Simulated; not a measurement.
Values are calculated unless marked as measured or tabulated.
Species: Ac I. Configuration: [Rn] 5f0.5 6d2 7p0.5 (fractional occupations, a model configuration). Code: a radial shooting solver on a logarithmic mesh with Libxc functionals. Model: non-relativistic Kohn-Sham, TPSS, spin-polarised, spherical densities, point nucleus; open shells are filled with parallel spins first (spin-orbit coupling, left out, can overturn this in heavy ions); meta-GGA in the generalised Kohn-Sham scheme; relativity is left out, which matters for an element this heavy.

Normalised radial functions P(r) = r R(r), r in bohr:

| r | 6p up | 5f up |
|---|---|---|
| 0.001114 | 0.0008 | 0.0000 |
| 0.001843 | 0.0021 | 0.0000 |
| 0.003076 | 0.0054 | 0.0000 |
| 0.005132 | 0.0137 | 0.0000 |
| 0.008496 | 0.0323 | 0.0000 |
| 0.01418 | 0.0688 | 0.0003 |
| 0.02365 | 0.1198 | 0.0016 |
| 0.03916 | 0.1369 | 0.0090 |
| 0.06534 | 0.0178 | 0.0417 |
| 0.1082 | -0.1828 | 0.1428 |
| 0.1805 | -0.0374 | 0.3219 |
| 0.3011 | 0.2804 | 0.3449 |
| 0.4985 | -0.1863 | -0.0895 |
| 0.8318 | -0.2937 | -0.6793 |
| 1.377 | 0.6003 | -0.7747 |
| 2.297 | 0.7143 | -0.4811 |
| 3.834 | 0.2041 | -0.1924 |
| 6.346 | 0.0150 | -0.0540 |
| 10.59 | 0.0001 | -0.0084 |
| 17.67 | 0.0000 | -0.0005 |

6p up: eigenvalue -17.852 eV, 4 radial nodes at r = 0.0682, 0.189, 0.434, 0.996 bohr, <r> = 2.09 bohr, 90 % of the charge inside 3.02 bohr. 5f up: eigenvalue -2.018 eV, 1 radial node at r = 0.463 bohr, <r> = 1.72 bohr, 90 % of the charge inside 2.88 bohr.

The run behind this took 0.33 s (wall time) on one thread (processor not recorded).
